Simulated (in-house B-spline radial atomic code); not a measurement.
Ionisation energies with and without relativity, with size and susceptibility from the Dirac run. Dirac energy differences include first-order Breit, QED and recoil terms. NIST's values go from ground level to ground level; the uncertainty of those that are theory runs from under 0.1 % in few-electron ions to several per cent in heavy many-electron ones. Computed with a radial B-spline atomic code at the basis-set limit: non-relativistic Hartree-Fock and Dirac-Hartree-Fock, averages of the configuration (point nuclei without relativity, finite nuclei with it).

For ions that NIST doesn't list, the configuration is carried over from the isoelectronic series.

| ion | configuration | configuration after | ionisation non-relativistic (eV) | ionisation Dirac Breit and QED (eV) | tabulated value (eV) | tabulated kind | radius at density 0.001 (bohr) | diamagnetic susceptibility (10⁻⁶ cm³/mol) |
| --- | --- | --- | --- | --- | --- | --- | --- | --- |
| K2+ | [Ne] 3s2 3p5 | [Ne] 3s2 3p4 | 45.59 | 45.58 | 45.8031 | semi-empirical | 3.079 | -12.352 |
| Kr2+ | [Ar] 3d10 4s2 4p4 | [Ar] 3d10 4s2 4p3 | 36.01 | 36.07 | 35.838 | measured | 3.488 | -20.493 |
| Zr2+ | [Kr] 4d2 | [Kr] 4d1 | ? | ? | ? | semi-empirical | ? | ? |
| Ru2+ | [Kr] 4d6 | [Kr] 4d5 | 29.34 | 28.90 | 28.47 | semi-empirical | 3.448 | -24.399 |
| At2+ | [Xe] 4f14 5d10 6s2 6p3 | [Xe] 4f14 5d10 6s2 6p2 | ? | ? | ? | semi-empirical | ? | ? |
| Fm2+ | [Rn] 5f12 | [Rn] 5f11 | 32.21 | 23.38 | 23.2 | semi-empirical | 3.479 | -41.255 |
| Rg2+ | [Rn] 5f14 6d7 7s2 | [Rn] 5f14 6d6 7s2 | 38.44 | 33.27 | - | - | 3.905 | -50.187 |
| Fl2+ | [Rn] 5f14 6d10 7s2 | [Rn] 5f14 6d10 7s1 | 23.68 | 33.60 | - | - | 3.719 | -49.193 |

(1) Fill in the row of Zr2+.

(2) Fill in the row of At2+.

## Answers

(1) ionisation non-relativistic (eV): 21.86; ionisation Dirac Breit and QED (eV): 21.53; tabulated value (eV): 23.17; radius at density 0.001 (bohr): 3.635; diamagnetic susceptibility (10⁻⁶ cm³/mol): -24.048.

(2) ionisation non-relativistic (eV): 26.46; ionisation Dirac Breit and QED (eV): 27.08; tabulated value (eV): 26.58; radius at density 0.001 (bohr): 4.059; diamagnetic susceptibility (10⁻⁶ cm³/mol): -43.429.

Cost: 32 timed runs behind this needed 0.03 to 2.3 s of wall time each (median 0.52 s), on one thread (processor not recorded).
